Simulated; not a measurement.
Basis sets compared for trans-MoCpCl(CO)2(PEt3) (C₁₃H₂₀ClMoO₂P). Charge 0, multiplicity 1. Geometry PBE-D4/def2-SVP. The program on 2 threads of AMD EPYC 7R13 on a shared host and a share (18 GiB) of an NVIDIA H100 80GB HBM3; times are rough, and most runs start from earlier orbitals.

```tsv
atom	x (Å)	y (Å)	z (Å)
C1	0.255	2.821	-2.720
C2	-0.747	1.822	-2.873
C3	-0.128	0.551	-2.630
C4	1.272	0.779	-2.355
C5	1.503	2.194	-2.402
C6	1.362	1.837	0.829
C7	0.017	-0.620	2.246
C8	-0.993	0.235	3.010
C9	-1.706	-1.468	0.031
C10	-1.951	-2.792	0.756
C11	1.168	-1.794	-0.124
C12	2.605	-1.415	0.236
C13	-1.735	1.751	0.204
Cl14	-0.197	4.086	0.091
Mo15	0.052	1.689	-0.627
O16	2.200	1.938	1.641
O17	-2.840	1.798	0.588
P18	-0.121	-0.549	0.394
H19	0.084	3.903	-2.767
H20	-1.803	1.996	-3.115
H21	-0.618	-0.426	-2.735
H22	2.041	0.011	-2.212
H23	2.459	2.706	-2.242
H24	-0.057	-1.691	2.531
H25	1.049	-0.296	2.488
H26	-2.041	-0.039	2.776
H27	-0.849	0.111	4.102
H28	-0.866	1.308	2.770
H29	-1.710	-1.609	-1.071
H30	-2.525	-0.752	0.240
H31	-1.149	-3.536	0.571
H32	-2.038	-2.653	1.852
H33	-2.901	-3.248	0.411
H34	0.895	-2.769	0.334
H35	1.052	-1.920	-1.221
H36	2.761	-1.378	1.333
H37	3.319	-2.159	-0.173
H38	2.881	-0.419	-0.165
```

In the def2 sets Mo takes a core potential; there is no spin–orbit coupling. Single mean-field runs in def2-TZVP are fitted with def2-universal-jkfit. Another isomer (singlet) lies 0.18 eV lower at PBE0-D4/def2-TZVP; other spin states weren't run for this one.

Binding counts from free atoms (C triplet, Cl doublet, Mo septet, O triplet, P quartet, H doublet) in the same basis, without a counterpoise term.

```csv
level,functions,energy (Eh),HOMO (eV),LUMO (eV),binding per atom (eV),wall time
PBE-D4/def2-SVP,377,-1525.9634,-4.46,-2.12,4.66,3.6 s
PBE0-D4/def2-SVP,377,-1526.0384,-5.55,-1.28,4.55,3.4 s
```

(1) Estimate the rows for PBE-D4/def2-TZVP (with forces), PBE0-D4/def2-TZVP.

Answers

(1) 
```tsv
level	functions	energy (Eh)	HOMO (eV)	LUMO (eV)	binding per atom (eV)	wall time
PBE-D4/def2-TZVP (with forces)	699	-1526.9838	-4.63	-2.28	4.61	5.5 s
PBE0-D4/def2-TZVP	699	-1527.0473	-5.66	-1.39	4.50	4.3 s
```
